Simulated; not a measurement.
# Reading a saddle point

A first-order saddle point of CH$_{7}$NSSi, closed shell, PBE0-D4/def2-TZVP, with one imaginary mode of 558i cm⁻¹:

```
11
angstrom
Si -0.2970 -1.0146 -0.8097
S 1.8994 -1.5443 0.3125
N -0.0598 0.5493 -0.5340
C -0.6812 1.5613 0.2647
H 1.5041 -0.2004 0.0015
H -1.3050 -1.9007 -0.1483
H 0.1478 -1.6030 -2.0933
H 1.3410 -1.4469 1.5304
H -1.6030 1.2363 0.7687
H -0.9430 2.4373 -0.3417
H -0.0035 1.9258 1.0492
```

Basis: def2-TZVPP and def2-QZVPP; cores frozen in the correlated methods. Extrapolation: Hartree–Fock as exp(−7.88 √X), correlation as X^−2.97.

Q: Which contacts change along the imaginary mode, and what lies on either side? (Judge from chemistry; the calculation decides.)

A: The calculation gives: The step is CH₇NSSi ([CH3][NH][SiH2][SH]) → CH₅NSi ([CH3][N][SiH2]) + H₂S, with the molecules in contact on both sides. Shortening one way: S2–H5; lengthening the same way: Si1–S2, N3–H5.
```json
{"pair": "S2–H5", "one side (Å)": "3.28", "saddle (Å)": "1.43", "other side (Å)": "1.34"}
{"pair": "Si1–S2", "one side (Å)": "2.13", "saddle (Å)": "2.52", "other side (Å)": "2.80"}
{"pair": "N3–H5", "one side (Å)": "1.01", "saddle (Å)": "1.82", "other side (Å)": "3.31"}
```

Q: Which side is lower, and how far does the saddle lie above each? (To be estimated.)

A: By the calculation: The side with Si1–S2, N3–H5 short is lower by 2.788 eV; the saddle lies 3.073 eV above it and 0.286 eV above the other (CCSD(T) at an estimated basis limit (MP2 extrapolated from triple and quadruple zeta, plus CCSD(T) − MP2 in triple zeta); electronic energies).

T1 diagnostic: at most 0.017.

Labels in which every atom is bracketed show which atoms are joined, not bond orders.

For scale, one of the runs: CCSD(T)/def2-TZVPP, 244 basis functions, launched by `dft run in.yaml --threads 4 --pin off --events-out ev --progress --plain --max-ram 9574MiB`. The run took 99 s on 4 CPU threads of an Arm Neoverse V2 (shared host), with 4.6 GiB of host memory at its peak.
